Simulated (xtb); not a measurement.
Si(F)3(Me) (CH3F3Si), SMILES C[Si](F)(F)F. All values are semi-empirical tight-binding results from xtb (GFN2-xTB unless named), good for trends rather than for accurate numbers. Geometry optimised at GFN2-xTB.

Optimised geometry:

```xyz
8

C      0.0000     0.0000     1.8629
Si     0.0000     0.0000    -0.0073
F     -1.2526    -0.7232    -0.6610
F      1.2526    -0.7232    -0.6610
F      0.0000     1.4463    -0.6610
H     -0.8771     0.5064     2.2577
H      0.8771     0.5064     2.2577
H      0.0000    -1.0128     2.2577
```

```json
{
  "point_group_as_xtb_finds_it": "C3v",
  "orbital_gap": "8.54 eV",
  "dipole_moment": "3.20 D",
  "zero_point_energy": "28.2 kcal/mol",
  "G − E(el) at 298.15 K (modified RRHO)": "9.4 kcal/mol",
  "static polarisability (D4 model)": "53.6 bohr³",
  "solvation energy, GFN2-xTB/ALPB(water)": "-0.4 kcal/mol",
  "solvation energy, GFN2-xTB/ALPB(dmso)": "-2.1 kcal/mol"
}
```

Computed atomic charges and the Wiberg bond orders between heavy atoms:
charges (e) C1 -0.20, Si2 0.70, F3 -0.23, F4 -0.23, F5 -0.23, H6 0.07, H7 0.07, H8 0.07. Bond orders C1–Si2 0.93, Si2–F3 1.10, Si2–F4 1.10, Si2–F5 1.10.
